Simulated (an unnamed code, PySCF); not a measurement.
1,2-dichlorocyclobutene (C4H4Cl2), SMILES ClC1=C(Cl)CC1. Atoms are numbered in the order given.

```xyz
10

Cl    -1.8672     0.0000     0.9885
C     -0.6722     0.0000    -0.2407
C      0.6722     0.0000    -0.2407
Cl     1.8672     0.0000     0.9885
C      0.7859     0.0000    -1.7496
C     -0.7859     0.0000    -1.7496
H      1.2475     0.9002    -2.1851
H      1.2475    -0.9002    -2.1851
H     -1.2475    -0.9002    -2.1851
H     -1.2475     0.9002    -2.1851
```

The structure is a stationary point at B3LYP-D3(BJ)/def2-SVP.

Two levels are set side by side: PBE-D3(BJ)/def2-SVP (unnamed code) and B3LYP-D3(BJ)/def2-SVP (unnamed code). Each level has its own optimised geometry; the coordinates shown are those of the second. Frequencies come from the Hessian of PySCF at each geometry. Differences are taken from unrounded values.

| quantity | B3LYP-D3(BJ) |
|---|---|
| mean bond length (Å) | 1.378 |
| bond Cl1–C2 (Å) | 1.714 |
| bond C2–C3 (Å) | 1.344 |
| bond C2–C6 (Å) | 1.513 |
| bond C3–Cl4 (Å) | 1.714 |
| bond C3–C5 (Å) | 1.513 |
| bond C5–C6 (Å) | 1.572 |
| bond C5–H7 (Å) | 1.101 |
| bond C5–H8 (Å) | 1.101 |
| bond C6–H9 (Å) | 1.101 |
| bond C6–H10 (Å) | 1.101 |
| highest harmonic wavenumber (cm⁻¹) | 3118 |
| mean harmonic wavenumber (cm⁻¹) | 1255 |
| zero-point energy (kcal/mol) | 43.06 |

### Question
What does PBE-D3(BJ) give, and how far is it from B3LYP-D3(BJ)? (An estimate is asked for; the answer gives what the named calculation found.)

### Answer

```tsv
quantity	PBE-D3(BJ)	PBE-D3(BJ) minus B3LYP-D3(BJ)
mean bond length (Å)	1.382	0.004
bond Cl1–C2 (Å)	1.714	-0.001
bond C2–C3 (Å)	1.357	0.012
bond C2–C6 (Å)	1.514	0.001
bond C3–Cl4 (Å)	1.714	-0.001
bond C3–C5 (Å)	1.514	0.001
bond C5–C6 (Å)	1.571	-0.001
bond C5–H7 (Å)	1.110	0.008
bond C5–H8 (Å)	1.110	0.008
bond C6–H9 (Å)	1.110	0.008
bond C6–H10 (Å)	1.110	0.008
highest harmonic wavenumber (cm⁻¹)	3055	-63
mean harmonic wavenumber (cm⁻¹)	1222	-33
zero-point energy (kcal/mol)	41.93	-1.13
```

Exact exchange shortens and stiffens bonds; PBE has none. Differences between two approximate levels are no errors against the true value.
